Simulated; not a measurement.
The numbers below are computed, except where a source is named.
All-electron atom: Ac XXXVII in [Kr] 4d10 4f7 (the NIST ground configuration). Level of theory: scalar-relativistic Kohn-Sham, r2SCAN, spin-polarised, spherical densities, finite nucleus; open shells are filled with parallel spins first (spin-orbit coupling, left out, can overturn this in heavy ions); meta-GGA in the generalised Kohn-Sham scheme; Fermi nuclear charge, rms radius 5.6697 fm (a radial shooting solver on a logarithmic mesh with Libxc functionals).

Normalised radial functions P(r) = r R(r), r in bohr:

r,4s down,4f down
0.001384,0.3363,0.0000
0.001787,0.3904,0.0000
0.002327,0.4484,0.0000
0.003006,0.5024,0.0000
0.003883,0.5476,0.0000
0.005016,0.5736,0.0000
0.006479,0.5666,0.0001
0.00837,0.5090,0.0002
0.01081,0.3822,0.0005
0.01397,0.1726,0.0012
0.01804,-0.1171,0.0030
0.0233,-0.4522,0.0072
0.0301,-0.7492,0.0170
0.0392,-0.8745,0.0398
0.05063,-0.6726,0.0871
0.06541,-0.0966,0.1803
0.08449,0.6854,0.3488
0.1091,1.2317,0.6211
0.141,1.0290,0.9990
0.1821,-0.0434,1.4227
0.2352,-1.3951,1.7548
0.3039,-2.0904,1.8251
0.3925,-1.7509,1.5401
0.5111,-0.8855,0.9858
0.6603,-0.2704,0.4566
0.8529,-0.0443,0.1370
1.102,-0.0033,0.0232
1.423,-0.0001,0.0019
1.838,0.0000,0.0001

4s down: eigenvalue -2436.9 eV, 3 radial nodes at r = 0.0164, 0.0676, 0.181 bohr, <r> = 0.327 bohr, 90 % of the charge inside 0.465 bohr. 4f down (empty): eigenvalue -1487.0 eV, 0 radial nodes, <r> = 0.334 bohr, 90 % of the charge inside 0.504 bohr.

The calculation behind this took 0.17 s (wall time) on one thread (processor not recorded).
